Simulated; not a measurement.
**One step, two centres**

1,2-elimination, with the central atom changed down its group and all else kept; in the first member these bonds form or tighten: H–N; these break or loosen: B–N, H–O.

Gas-phase electronic energies, without zero-point energy, by CCSD(T) at an estimated basis limit (MP2 extrapolated from triple and quadruple zeta, plus CCSD(T) − MP2 in triple zeta); the program, def2-TZVPP and QZVPP, frozen cores, on PBE0-D4/def2-TZVP structures. Extrapolation: Hartree–Fock as exp(−7.88 √X), correlation as X^−2.97. All energies, in kJ/mol, count from the reactant; the end structure is reached by relaxing down from the saddle. Brackets give SMILES, or, where every atom is bracketed, only which atoms are joined. Steps whose reference was doubtful or whose search ended elsewhere are left out.

| reactants | products | saddle | end structure | saddle by PBE0-D4/TZ |
| --- | --- | --- | --- | --- |
| C₂H₈BNO ([CH3][NH][B]([CH3])[OH]) | CH₃BO ([CH3][B][O]) + CH₅N ([CH3][NH2]), still joined by a dative B–N bond | 191.7 | 117.9 | 183.9 |
| C₂H₈AlNO ([CH3][NH][Al]([CH3])[OH]) | CH₃AlO ([CH3][Al][O]) + CH₅N ([CH3][NH2]), still joined by a dative Al–N bond | ? | 183.2 | 201.3 |

(1) What is the height of the saddle for C₂H₈AlNO ([CH3][NH][Al]([CH3])[OH])? (Judge from chemistry; the value comes from the calculation.)

(2) How do the PBE0-D4 saddles lie against the coupled-cluster estimate?

No T1 diagnostic of these runs exceeds 0.017.

For scale, one of the runs: CCSD(T)/def2-TZVPP, 278 basis functions, launched by `dft run in.yaml --threads 8 --pin off --events-out ev --progress --plain --max-ram 19148MiB`. Time: 69 s of wall clock on 8 CPU threads of a Oxide Virtual Turin-like; the host was shared. Peak host memory: 7.9 GiB.

Results:

(1) The calculation gives: 212.1 kJ/mol relative to the reactant, the higher of the two.

(2) Both lower, by 7.8 to 10.8 kJ/mol.
